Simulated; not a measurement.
PBE against PBE0 for Al2(mu-Br)2F4, multiplicity 1. Each level is taken at its own relaxed geometries (where no basis is named, def2-SVP; DFT functionals carry a dispersion term only where D3 is named).

The structure compared is the lowest at PBE0 among those that both levels reach and that pass the checks made (modes over 15 cm⁻¹, clear bonding, no singlet with degenerate open orbitals and, where defined, T1 under 0.022 for singlets or 0.03 for open shells and <S²> within 0.1 of the pure value). Its geometry at PBE0:

```xyz
8

Al    -0.1022     1.1995    -1.1035
Al     0.1022    -1.1996     1.1035
Br    -1.6911     0.2909     0.4729
F      0.2851     2.7418    -0.6563
F     -0.5911     0.8349    -2.6386
Br     1.6934    -0.2862    -0.4680
F      0.5904    -0.8419     2.6405
F     -0.2866    -2.7395     0.6496
```
Charge 0, spin multiplicity 1.

```json
[
 {"quantity": "mean Br–Al bond (Å)", "PBE": "2.435", "PBE0": "2.416", "PBE − PBE0": "+0.019"},
 {"quantity": "mean F–Al bond (Å)", "PBE": "1.667", "PBE0": "1.652", "PBE − PBE0": "+0.015"},
 {"quantity": "highest mode (cm⁻¹)", "PBE": "946", "PBE0": "979", "PBE − PBE0": "-33"},
 {"quantity": "harmonic zero-point energy (kcal/mol)", "PBE": "8.62", "PBE0": "8.92", "PBE − PBE0": "-0.30"}
]
```

The ab initio and DFT runs are restricted. PBE started from a stationary point reached with GFN2-xTB; PBE0 started from a stationary point reached with GFN2-xTB. Only some starts were tried; other isomers or loose complexes may lie lower. Modes are matched by rank, not by symmetry. 

PBE0 is itself an approximate functional, so these are differences between two approximations. Differences are taken before rounding.
Bonds are judged by distance (1.2 times the sum of covalent radii, 1.32 for bridging hydrogen, 1.5 where pieces are held stiffly; atoms across a flat four-ring of two O, N, S or halogen bridges, and doubly bridged s-block atoms, are not joined).
